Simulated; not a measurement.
Species: Cl3+. Configuration: [Ne] 3s2 3p2. Calculated with a radial shooting solver on a logarithmic mesh with Libxc functionals: non-relativistic Kohn-Sham, PBE, spin-polarised, spherical densities, point nucleus; open shells are filled with parallel spins first.

Normalised radial functions P(r) = r R(r), r in bohr:

r	2p down	3s down	3p up
0.007604	0.0084	0.0911	0.0029
0.0109	0.0169	0.1232	0.0058
0.0155	0.0328	0.1613	0.0113
0.02204	0.0628	0.2033	0.0216
0.03158	0.1192	0.2425	0.0411
0.04491	0.2162	0.2620	0.0743
0.06437	0.3801	0.2374	0.1302
0.09153	0.6212	0.1410	0.2113
0.1301	0.9369	-0.0424	0.3134
0.1865	1.2764	-0.2863	0.4100
0.2652	1.4957	-0.4661	0.4331
0.3802	1.4470	-0.4135	0.2966
0.5406	1.0912	-0.0327	-0.0360
0.7686	0.5937	0.5317	-0.4844
1.102	0.2030	0.9181	-0.8374
1.567	0.0389	0.8278	-0.8331
2.228	0.0032	0.4300	-0.5020
3.193	0.0001	0.1130	-0.1646
4.54	0.0000	0.0127	-0.0251

2p down: eigenvalue -236.15 eV, 0 radial nodes, <r> = 0.406 bohr, 90 % of the charge inside 0.674 bohr. 3s down: eigenvalue -56.726 eV, 2 radial nodes at r = 0.121, 0.553 bohr, <r> = 1.40 bohr, 90 % of the charge inside 2.09 bohr. 3p up: eigenvalue -46.347 eV, 1 radial node at r = 0.524 bohr, <r> = 1.51 bohr, 90 % of the charge inside 2.28 bohr.

Time and hardware: the calculation behind this took 0.1 s of wall time on one thread (processor not recorded).
